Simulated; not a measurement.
Results of a calculation; reference values are marked as such.
These are the eigenvalues of the occupied orbitals of an atom or ion with whole-number occupations (Ry). Level of theory: Dirac Kohn-Sham, BLYP, spin-unpolarised, spherical densities, finite nucleus; Fermi nuclear charge, rms radius of each element as measured or else 0.836 A^(1/3) + 0.57 fm (a radial shooting solver on a logarithmic mesh with Libxc functionals).

1s1/2: -15133.72
2s1/2: -3116.389
2p1/2: -3047.272
2p3/2: -2117.443
3s1/2: -840.3882
3p1/2: -804.3277
3p3/2: -578.4642
3d3/2: -519.8163
3d5/2: -482.6298
4s1/2: -243.3966
4p1/2: -225.2176
4p3/2: -160.2978
4d3/2: -131.5952
4d5/2: -121.4402
4f5/2: -83.85046
4f7/2: -80.83619
5s1/2: -64.94296
5p1/2: -56.62052
5p3/2: -37.65998
5d3/2: -25.43135
5d5/2: -22.80164
6s1/2: -12.65623
6p1/2: -9.52273
5f5/2: -8.25004
5f7/2: -7.66660
6p3/2: -5.29891
6d3/2: -1.64008
6d5/2: -1.28070
7s1/2: -1.21491
7p1/2: -0.53266
7p3/2: -0.18690

Which element is it, and in what charge state? The configuration may be excited. Open shells, if any, fill j = l - 1/2 first.

Answer. Z = 115, moscovium, charge 0: Mc in [Rn] 5f14 6d10 7s2 7p3. The list shows which subshells hold electrons but not how many an open one holds; the 1s level, -7566.9 hartree, gives Z - s = 123.0 by -(Z - s)^2/2, which with screening and relativity narrows Z to a few neighbours, and the depths of the outer levels then fix element, charge and occupations together.

Cost: the run behind this took 0.24 s (wall time) on one thread (processor not recorded).
